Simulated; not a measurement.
Reactions of GeH$_{6}$OSSi, SMILES `[OH][GeH2][SiH2]S`.

Gas-phase electronic energies from the program, PBE0-D4/def2-TZVP geometries. CCSD(T)/CBS adds triple-zeta CCSD(T) − MP2 to the extrapolated MP2 energy (def2 sets, frozen cores). This one scheme is used for every species. Functionals use def2-TZVPP. For Ge, Se outer-core shells are correlated without core-valence functions, which leaves a few kJ/mol of doubt a bond. Scalar relativity is left out up to krypton. One conformer a species, not always the lowest.

| reaction | CCSD(T)/CBS(def2) (kJ/mol) |
| --- | --- |
| `[OH][GeH2][SiH2]S` + `C[SeH]` → `C[Se][GeH2][OH]` + `[SiH3]S` | -53 |
| `[OH][GeH2][SiH2]S` + `NC1=CN1` → `[OH][GeH2][C]1=CN1` + `N[SiH2]S` | -89 |
| `[OH][GeH2][SiH2]S` + `C[SiH2]O` → `O[SiH2]C[SiH2]S` + `[OH][GeH3]` | 10 |
| `[OH][GeH2][SiH2]S` + `C=C(Cl)[SeH]` → `[OH][GeH2][SeH]` + `C=C(Cl)[SiH2]S` | ? |
| `[OH][GeH2][SiH2]S` + `O[SiH](S)Cl` → `[OH][GeH2][SiH](O)Cl` + `S[SiH2]S` | 11 |

Fill in the missing values. (An estimate is asked.)

The calculation gave: `[OH][GeH2][SiH2]S` + `C=C(Cl)[SeH]` → `[OH][GeH2][SeH]` + `C=C(Cl)[SiH2]S`: -104.3 kJ/mol.

Largest T1 diagnostic: 0.015, for `NC1=CN1`.

Wall times of runs on species here (6 to 13 atoms): PBE0-D4/def2-TZVPP single point (16 runs), 0.4 to 5 s each; PBE0-D4/def2-TZVP vibrational analysis (12 runs), 11 s to 3.1 min each. They ran on 2 to 4 threads of various AMD EPYC, Arm Neoverse and Intel Xeon processors (where recorded). Some hosts were shared with other jobs. The program was a development build.
